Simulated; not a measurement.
Results of a calculation; reference values are marked as such.
Shift of the 1s eigenvalue on ionisation to the NIST ground configuration of the next ion, ion minus parent (eV) across the periodic table, neutral atoms in their NIST ground configurations, period by period with the f blocks last; some elements are not shown. Level of theory: scalar-relativistic Kohn-Sham, r2SCAN, spin-polarised, spherical densities, finite nucleus; open shells are filled with parallel spins first (spin-orbit coupling, left out, can overturn this in heavy ions); meta-GGA in the generalised Kohn-Sham scheme; Fermi nuclear charge, rms radius of each element as measured or else 0.836 A^(1/3) + 0.57 fm (a radial shooting solver on a logarithmic mesh with Libxc functionals).

He -26.68
Li -8.64  Be -11.46  B -12.96  C -15.44  N -17.77  O -18.56  F -21.06  Ne -23.36
Mg -9.03  Al -8.52  Si -9.91  P -11.23  S -11.81  Cl -13.13  Ar -14.41
K -6.14  Ca -6.87  Sc -7.00  Ti -7.28  V -2.41  Cr -7.21  Mn -8.11  Fe -8.37  Co -3.22  Ni -3.15  Cu -8.64  Zn -9.61  Ga -8.45  Ge -9.36  As -10.22  Se -10.53  Br -11.40  Kr -12.22
Rb -5.74  Sr -6.26  Zr -6.61  Nb -6.55  Mo -6.90  Tc -7.39  Ru -7.42  Rh -7.68  Pd -11.48  Ag -8.16  Cd -8.75  In -7.58  Sn -8.24  Sb -8.87  Te -9.06  I -9.69  Xe -10.28
Cs -5.19  Ba -5.58  Lu -8.90  Hf -9.51  Ta -7.15  W -7.42  Re -7.66  Os -7.93  Ir -8.21  Pt -8.24  Au -8.49  Hg -9.03  Tl -7.37  Pb -7.92  Bi -8.45  Po -8.55  At -9.08  Rn -9.57
Fr -5.25  Ra -5.58  Lr -5.46  Rf -8.62  Db -9.11  Sg -9.57  Bh -9.98  Hs -9.95
La -3.46  Ce -3.57  Pr -5.73  Pm -5.90  Sm -5.98  Eu -6.05  Gd -6.19  Dy -6.24  Ho -6.34  Er -6.44  Tm -6.53  Yb -6.62
Ac -7.19  Th -7.67  Pa -7.32  U -7.47  Np -6.05  Pu -6.04  Am -6.14  Cm -7.95  Bk -6.32  Cf -6.44  Es -6.56  Fm -6.68  Md -6.79  No -6.89

Run times: 206 timed runs behind this took 0.04 to 4.2 s of wall time each (median 0.21 s), on one thread (processor not recorded).
